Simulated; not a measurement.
Reactions of `BN([SiH2]C)[SiH](C)C`.

Gas-phase electronic energies from the program, PBE0-D4/def2-TZVP geometries. CBS: MP2 limit from def2 TZ/QZ plus the TZ coupled-cluster correction, frozen cores. This one scheme is used for every species. DFT in def2-TZVPP. B3LYP here is the variant with VWN-RPA as its local correlation; programs differ in this. For Br, Ga outer-core shells are correlated without core-valence functions, which leaves a few kJ/mol of doubt a bond. Scalar relativity is left out up to krypton. One conformer a species, not always the lowest.

```
                                                                    reaction  ωB97M-V (kcal/mol)  r2SCAN-D4 (kcal/mol)  B3LYP-D4 (kcal/mol)  B2PLYP (kcal/mol)
               `BN([SiH2]C)[SiH](C)C` + `OCO` → `C[SiH2]OCO` + `BN[SiH](C)C`               -10.1                 -10.8                -10.2              -12.0
                           `BN([SiH2]C)[SiH](C)C` → `BN[SiH](C)C` + `C[SiH]`                66.6                  70.9                 66.5               64.9
                  `BN([SiH2]C)[SiH](C)C` + HBr → `C[SiH](C)Br` + `BN[SiH2]C`               -12.9                 -13.7                -12.2              -14.6
         `BN([SiH2]C)[SiH](C)C` + `OC(F)F` → `C[SiH2]OC(F)F` + `BN[SiH](C)C`                -9.0                  -9.6                 -9.1              -10.8
`BN([SiH2]C)[SiH](C)C` + `[NH2][GaH2]` → `C[SiH](C)[NH][GaH2]` + `BN[SiH2]C`                -1.7                  -2.3                 -2.2               -3.5
                 `BN([SiH2]C)[SiH](C)C` + `BS` → `BS[SiH2]C` + `BN[SiH](C)C`                -0.9                  -2.2                 -0.8               -2.2
```

(1) Give the CCSD(T)/CBS values in the same order. (Estimate.)

Largest T1 diagnostic: 0.015, for `BS`.

Results:

(1) The program gave: -9.5, 68.1, -12.8, -8.6, -1.9, -1.1 kcal/mol.

Wall-clock times of runs on species here (2 to 21 atoms): PBE0-D4/def2-TZVPP single point (14 runs), 0.45 to 9 s each on 2 to 4 threads, plus one NVIDIA H100 GPU for 2 of the runs; PBE0-D4/def2-TZVP vibrational analysis (10 runs), 3.5 s to 4.5 min each on 2 to 4 threads, plus one NVIDIA H100 GPU for one of the runs. They ran on various AMD EPYC, Arm Neoverse and Intel Xeon processors (where recorded). Some hosts and some GPUs were shared, so the times are rough. The program was a development build.
